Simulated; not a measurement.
CH5BSi, SMILES `B[C][SiH3]` (charge 0, multiplicity 3).

Cartesian coordinates (Å):
SMILES: [SiH3][C]B
```xyz
8

B      1.8650    -0.2441    -0.0449
C      0.3803    -0.0575    -0.0033
Si    -1.4207     0.1905     0.0414
H      2.3771    -1.1981     0.4735
H      2.5672     0.5589    -0.5959
H     -1.7650     1.6344    -0.0625
H     -2.0103    -0.5384    -1.1140
H     -1.9936    -0.3456     1.3056
```
Charge 0, spin multiplicity 3.

Frozen-core energies in 6-31g from the program at a geometry from PBE0-D3(BJ)/def2-TZVP; the HF reference has <S^2> = 2.03 and the T1 diagnostic is 0.018.

```tsv
level	energy (Ha)
HF	-354.20846
MP2	-354.35844
CCSD	-354.40173
CCSD(T)	-354.40559
```

### Question
Estimate the energies of CCSDT and CCSDT(Q), and give each level's difference from CCSDT(Q).

### Answer

| level | energy (Ha) | difference from CCSDT(Q) (mHa) |
|---|---|---|
| MP2 | -354.35844 | 48.39 |
| CCSD | -354.40173 | 5.10 |
| CCSD(T) | -354.40559 | 1.24 |
| CCSDT | -354.40665 | 0.18 |
| CCSDT(Q) | -354.40683 | 0.00 |
